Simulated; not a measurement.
Reactions of `N=C[CH2][SnH3]`.

Calculated with an electronic-structure code (gas phase, PBE0-D4/def2-TZVP geometries, no zero-point term in ΔE). CBS: MP2 limit from def2 TZ/QZ plus the TZ coupled-cluster correction, frozen cores. This one scheme is used for every species. Elements past krypton have def2 core potentials. For Sn outer-core shells are correlated without core-valence functions, which leaves a few kJ/mol of doubt a bond. One conformer a species, not always the lowest.

Q: Order these by ΔE at CCSD(T)/CBS, lowest first. (An estimate is asked.)
A. `N=C[CH2][SnH3]` + CH₃OH → `COCC=N` + `[SnH4]`
B. `N=C[CH2][SnH3]` + NH₃ → `N[CH2][SnH3]` + `C=N`
C. `N=C[CH2][SnH3]` + H₂S → `N=CCS` + `[SnH4]`
D. `N=C[CH2][SnH3]` + `CCO` → `CC[O][SnH3]` + `CC=N`
E. `N=C[CH2][SnH3]` + `OBO` → `OB[O][SnH3]` + `CC=N`
F. `N=C[CH2][SnH3]` + `[AlH2][SH]` → `[AlH2][S][SnH3]` + `CC=N`
G. `N=C[CH2][SnH3]` + `N=CF` → `N=CN=CF` + `[CH3][SnH3]`
H. `N=C[CH2][SnH3]` + H₂O → `O[CH2][SnH3]` + `C=N`

A: F (-80.4 kJ/mol), E (-41.8 kJ/mol), D (-27.9 kJ/mol), G (+7.5 kJ/mol), C (+46.9 kJ/mol), A (+73.3 kJ/mol), B (+85.3 kJ/mol), H (+108.4 kJ/mol).

Largest T1 diagnostic: 0.014, for `OB[O][SnH3]`.

Wall times of runs on species here (3 to 12 atoms): PBE0-D4/def2-TZVP relaxation (21 runs), 0.6 to 62 s each; PBE0-D4/def2-TZVP vibrational analysis (17 runs), 0.8 s to 2.9 min each. They ran on 2 to 4 threads of various AMD EPYC, Arm Neoverse and Intel Xeon processors (where recorded). Some hosts were shared with other jobs. The program was a development build.
